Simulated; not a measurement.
Reactions of C2H7GeN (`C[CH2][Ge][NH2]`).

Calculated with an electronic-structure code (gas phase, PBE0-D4/def2-TZVP geometries, no zero-point term in ΔE). CCSD(T)/CBS is the MP2 limit (def2-TZVPP, def2-QZVPP) plus CCSD(T) − MP2 in def2-TZVPP, frozen cores. This one scheme is used for every species. DFT in def2-TZVPP. Triplets are unrestricted, without spin–orbit coupling. For Br, Ge outer-core shells are correlated without core-valence functions, which leaves a few kJ/mol of doubt a bond. Scalar relativity is left out up to krypton. Each species was taken in one conformer, which may not be the lowest.

```json
{"reaction": "`C[CH2][Ge][NH2]` → `C1[CH2][GeH2][NH]1`", "RPA@PBE/def2-TZVPP (eV)": "0.83", "PBE0-D4 (eV)": "0.85", "LDA (SPW92) (eV)": "0.75", "revPBE-D4 (eV)": "0.99"}
{"reaction": "`C[CH2][Ge][NH2]` + HBr → `[NH2][Ge][Br]` + `CC`", "RPA@PBE/def2-TZVPP (eV)": "-1.55", "PBE0-D4 (eV)": "-1.74", "LDA (SPW92) (eV)": "-1.66", "revPBE-D4 (eV)": "-1.69"}
{"reaction": "`C[CH2][Ge][NH2]` + NH₃ → `[NH2][Ge][NH2]` + `CC`", "RPA@PBE/def2-TZVPP (eV)": "-0.75", "PBE0-D4 (eV)": "-0.80", "LDA (SPW92) (eV)": "-0.82", "revPBE-D4 (eV)": "-0.75"}
{"reaction": "`C[CH2][Ge][NH2]` → `[NH2][GeH]` + `C=C`", "RPA@PBE/def2-TZVPP (eV)": "1.25", "PBE0-D4 (eV)": "1.50", "LDA (SPW92) (eV)": "1.72", "revPBE-D4 (eV)": "1.39"}
{"reaction": "`C[CH2][Ge][NH2]` + `CC` → `C[CH2][Ge][CH2]C` + NH₃", "RPA@PBE/def2-TZVPP (eV)": "1.04", "PBE0-D4 (eV)": "1.04", "LDA (SPW92) (eV)": "1.09", "revPBE-D4 (eV)": "1.03"}
{"reaction": "`C[CH2][Ge][NH2]` + H₂O → `[NH2][Ge][OH]` + `CC`", "RPA@PBE/def2-TZVPP (eV)": "-1.02", "PBE0-D4 (eV)": "-1.04", "LDA (SPW92) (eV)": "-1.05", "revPBE-D4 (eV)": "-1.02"}
{"reaction": "`C[CH2][Ge][NH2]` + HCl → `C[CH2][Ge][Cl]` + NH₃", "RPA@PBE/def2-TZVPP (eV)": "-0.46", "PBE0-D4 (eV)": "-0.62", "LDA (SPW92) (eV)": "-0.52", "revPBE-D4 (eV)": "-0.60"}
{"reaction": "`C[CH2][Ge][NH2]` → `[CH2]` (triplet) + `[CH3][Ge][NH2]`", "RPA@PBE/def2-TZVPP (eV)": "4.23", "PBE0-D4 (eV)": "4.36", "LDA (SPW92) (eV)": "5.14", "revPBE-D4 (eV)": "4.33"}
```

Task: Give the CCSD(T)/CBS values in the same order. (An estimate is asked.)

Result: the program gave: 0.93, -1.65, -0.77, 1.37, 1.02, -1.00, -0.56, 4.40 eV.

Largest T1 diagnostic: 0.015, for `[NH2][GeH]`.

Wall-clock times of runs on species here (2 to 15 atoms): revPBE-D4/def2-TZVPP single point (16 runs), 0.2 to 15 s each on 2 to 4 threads, plus one NVIDIA H100 GPU for one of the runs; PBE-D4/def2-TZVPP single point (16 runs), 0.25 to 11 s each on 2 to 4 threads, plus one NVIDIA H100 GPU for one of the runs; PBE0-D4/def2-TZVP relaxation (16 runs), 0.65 to 41 s each on 2 to 4 threads, plus one NVIDIA H100 GPU for one of the runs; PBE0-D4/def2-TZVP vibrational analysis (16 runs), 0.8 s to 3.3 min each on 2 to 4 threads, plus one NVIDIA H100 GPU for one of the runs. They ran on various AMD EPYC, Arm Neoverse and Intel Xeon processors (where recorded). Some hosts and some GPUs were shared with other jobs. The program was a development build.
